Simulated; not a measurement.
Values are calculated unless marked as measured or tabulated.
Np20+, 73 electrons, occupied as [Xe] 4f14 5d4 7f1 (not the ground configuration).

Code: a radial shooting solver on a logarithmic mesh with Libxc functionals. Model: Dirac Kohn-Sham, PBEsol, spin-unpolarised, spherical densities, point nucleus; open shells fill j = l - 1/2 first.

Energy parts (eV):
| part | energy |
|---|---|
| total | -781617.17 |
| kinetic | 966044.81 |
| electron-nucleus | -1992323.24 |
| Hartree | 257271.88 |
| exchange-correlation | -12610.62 |

Orbitals (lengths in bohr, moments of r in powers of bohr; r(max) is where P^2 peaks):
| orbital | occ. | eigenvalue (eV) | r(max) | <r> | <r^4> | <1/r> | small-component weight |
|---|---|---|---|---|---|---|---|
| 1s1/2 | 2 | -119360.8 | 0.007953 | 0.01342 | 1.845e-07 | 125.5 | 1.31e-01 |
| 2s1/2 | 2 | -22755.67 | 0.04772 | 0.05555 | 0.00002490 | 31.78 | 3.09e-02 |
| 2p1/2 | 2 | -21961.95 | 0.03397 | 0.04494 | 0.00001422 | 31.65 | 3.10e-02 |
| 2p3/2 | 4 | -17921.35 | 0.04304 | 0.05531 | 0.00002734 | 23.07 | 2.61e-02 |
| 3s1/2 | 2 | -6100.567 | 0.1348 | 0.1447 | 0.0008844 | 11.54 | 1.06e-02 |
| 3p1/2 | 2 | -5741.263 | 0.1247 | 0.1359 | 0.0007492 | 11.43 | 1.06e-02 |
| 3p3/2 | 4 | -4806.545 | 0.1427 | 0.1545 | 0.001206 | 9.162 | 9.13e-03 |
| 3d3/2 | 4 | -4242.676 | 0.1096 | 0.1331 | 0.0007600 | 9.067 | 9.03e-03 |
| 3d5/2 | 6 | -4054.107 | 0.1143 | 0.1386 | 0.0008703 | 8.615 | 8.67e-03 |
| 4s1/2 | 2 | -1891.307 | 0.2994 | 0.3136 | 0.01768 | 4.961 | 3.89e-03 |
| 4p1/2 | 2 | -1729.041 | 0.2952 | 0.3116 | 0.01793 | 4.847 | 3.79e-03 |
| 4p3/2 | 4 | -1482.141 | 0.3299 | 0.3479 | 0.02745 | 4.067 | 3.24e-03 |
| 4d3/2 | 4 | -1225.127 | 0.3171 | 0.3435 | 0.02832 | 3.893 | 3.03e-03 |
| 4d5/2 | 6 | -1179.639 | 0.3270 | 0.3542 | 0.03179 | 3.735 | 2.90e-03 |
| 4f5/2 | 6 | -841.7616 | 0.2765 | 0.3403 | 0.03179 | 3.484 | 2.57e-03 |
| 4f7/2 | 8 | -829.6454 | 0.2808 | 0.3454 | 0.03354 | 3.425 | 2.51e-03 |
| 5s1/2 | 2 | -741.9725 | 0.6114 | 0.6313 | 0.2709 | 2.293 | 1.37e-03 |
| 5p1/2 | 2 | -675.9886 | 0.6258 | 0.6496 | 0.3088 | 2.197 | 1.29e-03 |
| 5p3/2 | 4 | -609.0330 | 0.6897 | 0.7121 | 0.4414 | 1.929 | 1.13e-03 |
| 5d3/2 | 4 | -508.1725 | 0.7262 | 0.7581 | 0.5859 | 1.772 | 9.86e-04 |
| 5d5/2 | 0 | -496.6203 | 0.7445 | 0.7756 | 0.6398 | 1.721 | 9.53e-04 |
| 7f5/2 | 1 | -159.3718 | 2.568 | 2.365 | 52.62 | 0.5930 | 2.36e-04 |
| 7f7/2 | 0 | -158.7264 | 2.580 | 2.374 | 53.49 | 0.5900 | 2.35e-04 |

The highest occupied level is 7f5/2 at -159.37 eV. The configuration is held as typed, so some empty levels lie below it. The density falls to 0.001 e/bohr^3 at r = 3.51 bohr. Summed over all electrons, <r^2> = 17.74 bohr^2, which gives a Langevin (diamagnetic) susceptibility term of -14.1 x 10^-6 cm^3/mol.

Cost: the run behind this took 0.17 s on one thread (processor not recorded).
